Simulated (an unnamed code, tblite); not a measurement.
Removing and adding an electron: CoCl tetrafluorophthalocyanine (C₃₂H₁₂ClCoF₄N₈). The state is a singlet with charge 0. Geometry: PBE-D4/def2-SVP. The unnamed code, gas phase; energy differences of separate SCF runs; the oxidised species was run as a doublet alone; the reduced species was run as a doublet alone.

```xyz
58

F    -4.673   -6.240    0.469
C    -3.774   -5.297    0.801
C    -3.175   -5.373    2.080
C    -2.235   -4.414    2.472
C    -1.919   -3.399    1.556
C    -2.528   -3.344    0.286
C    -3.474   -4.292   -0.124
C    -1.974   -2.174   -0.383
N    -2.327   -1.834   -1.610
C    -1.822   -0.772   -2.208
N    -0.896    0.127   -1.696
C    -0.640    1.054   -2.692
N     0.198    2.074   -2.651
C     0.933    2.326   -1.584
N     0.956    1.623   -0.388
C     1.901    2.232    0.421
N     2.269    1.880    1.640
C     1.743    0.834    2.249
N     0.770   -0.028    1.762
C     0.560   -0.992    2.734
N    -0.261   -2.025    2.683
C    -1.011   -2.265    1.625
N    -1.081   -1.525    0.452
C     1.391   -0.719    3.899
C     1.517   -1.376    5.129
C     2.430   -0.819    6.031
F     2.598   -1.403    7.230
C     3.190    0.338    5.744
C     3.048    0.982    4.510
C     2.138    0.437    3.591
C     2.474    3.386   -0.258
C     3.431    4.325    0.145
C     3.742    5.322   -0.785
F     4.655    6.253   -0.460
C     3.140    5.401   -2.062
C     2.183    4.454   -2.446
C     1.860    3.445   -1.526
C    -1.456    0.770   -3.865
C    -1.577    1.422   -5.099
C    -2.480    0.858   -6.005
F    -2.641    1.436   -7.208
C    -3.239   -0.299   -5.718
C    -3.107   -0.936   -4.479
C    -2.204   -0.385   -3.557
H    -3.469   -6.198    2.744
H    -1.754   -4.449    3.460
H    -3.953   -4.258   -1.111
H     0.940   -2.276    5.378
H     3.885    0.708    6.511
H     3.627    1.883    4.260
H     3.915    4.288    1.131
H     3.444    6.217   -2.732
H     1.699    4.492   -3.432
H    -0.999    2.322   -5.348
H    -3.925   -0.676   -6.490
H    -3.685   -1.837   -4.230
Co    0.027   -0.022   -0.014
Cl    1.609   -1.264   -0.833
```

The xTB rows come from tblite. Single mean-field runs in def2-SVP are fitted with def2-universal-jkfit.

```tsv
level	−HOMO (eV)	vertical IE (eV)	−LUMO (eV)	vertical EA (eV)	HOMO–LUMO gap (eV)	IE − EA (eV)	remarks
GFN1-xTB	11.13	12.62	10.52	8.69	0.61	3.93	–
GFN2-xTB	10.49	12.01	9.64	7.84	0.85	4.17	–
PBE-D4/def2-SVP	5.18	6.65	4.63	2.88	0.55	3.77	restricted SCF unstable in HF (singlet)
r2SCAN-D4/def2-SVP	5.33	–	4.62	3.00	0.72	–	restricted SCF unstable in HF (singlet)
PBE0-D4/def2-SVP	5.74	–	3.60	3.11	2.14	–	restricted SCF unstable in HF (singlet)
```

Run but left out: r2SCAN-D4/def2-SVP, PBE0-D4/def2-SVP (charge +1 doublet: ⟨S²⟩ 1.07 to 1.11, where a pure state has 0.75).   Raw xTB energy differences between charge states are shifted by several eV; the methods need an empirical correction for them. Sets without diffuse functions give affinities that are too small.

Wall times with 58 atoms in the input: PBE-D4/def2-SVP single point in the unnamed code (3 runs), 22 to 49 s each on one NVIDIA H100 GPU, with 4 threads; PBE0-D4/def2-SVP single point in the unnamed code (2 runs), 17 to 50 s each on one NVIDIA H100 GPU, with 4 threads; r2SCAN-D4/def2-SVP single point in the unnamed code (2 runs), 29 to 39 s each on one NVIDIA H100 GPU, with 4 threads. They ran on 4 threads of AMD EPYC 7R13, plus one NVIDIA H100 GPU. Each time covers all that its run computed. The hosts and some GPUs were shared with other jobs. The unnamed code was a development build.
